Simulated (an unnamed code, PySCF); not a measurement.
Complex: dimethyl selenide (SMILES C[Se]C) (first 9 atoms) with NH3 (SMILES N); geometry from B3LYP-D3(BJ)/def2-TZVP.
(charge 0, multiplicity 1):
```xyz
13

C     -0.799     0.063    -1.832
Se    -0.605     0.357     0.097
C      1.318     0.730     0.103
H     -0.178    -0.773    -2.148
H     -1.845    -0.170    -2.018
H     -0.525     0.964    -2.377
H      1.860    -0.113    -0.322
H      1.587     0.856     1.149
H      1.525     1.638    -0.460
N      0.406     0.156     3.403
H      0.801    -0.215     4.260
H     -0.340     0.792     3.662
H     -0.023    -0.616     2.903
```

Quantity: the interaction energy.

Monomers are frozen at their geometry in the pair; levels with a basis set take the counterpoise correction.

Cores are frozen in the correlated methods. Filled d and f shells under p-block atoms count as core. CBS: X⁻³ extrapolation of the correlation energy, Hartree–Fock from the larger set.

Codes used: unnamed code; PySCF for the dispersion terms. Values without a source in brackets are computed.

Costs are ratios of core time to PBE/def2-TZVPPD (roughly 12 s), for whole runs (searches for the state included, and forces where a run took them) on one shared machine, so rough; each difference counts from -11.9 kJ/mol (MP2/CBS(aug-cc-pVDZ, aug-cc-pVTZ) + ΔCCSD(T)/aug-cc-pVDZ, a level with limits of its own).

```
level                      basis functions  cost
-------------------------  ---------------  ----
SVWN5/def2-TZVPPD                      321  ×0.9
PBE/def2-TZVPPD                        321    ×1
PBE-D3(BJ)/def2-TZVPPD                 321    ×1
PBE0/def2-TZVPPD                       321    ×1
B3LYP-D3(BJ)/def2-TZVPPD               321    ×1
r2SCAN/def2-TZVPPD                     321    ×2
r2SCAN-D3(BJ)/def2-TZVPPD              321    ×2
BHLYP/def2-TZVPPD                      321    ×2
B97M-V/def2-TZVPPD                     321    ×3
wB97X-V/def2-TZVPPD                    321    ×3
B2PLYP/def2-TZVPPD                     321    ×4
CCSD(T)/aug-cc-pVDZ                    186   ×30
```

With a budget of 10 times the cost of PBE/def2-TZVPPD, which level comes closest?

r2SCAN-D3(BJ)/def2-TZVPPD and B97M-V/def2-TZVPPD are in effect tied, both at -0.1 kJ/mol; wB97X-V and B3LYP-D3(BJ) are nearly as close.

Each difference (kJ/mol): SVWN5/def2-TZVPPD -7.0; PBE/def2-TZVPPD 3.7; PBE-D3(BJ)/def2-TZVPPD -0.9; PBE0/def2-TZVPPD 3.8; B3LYP-D3(BJ)/def2-TZVPPD -0.3; r2SCAN/def2-TZVPPD 1.8; r2SCAN-D3(BJ)/def2-TZVPPD -0.1; BHLYP/def2-TZVPPD 5.2; B97M-V/def2-TZVPPD -0.1; wB97X-V/def2-TZVPPD 0.2; B2PLYP/def2-TZVPPD 4.5; CCSD(T)/aug-cc-pVDZ 1.8.
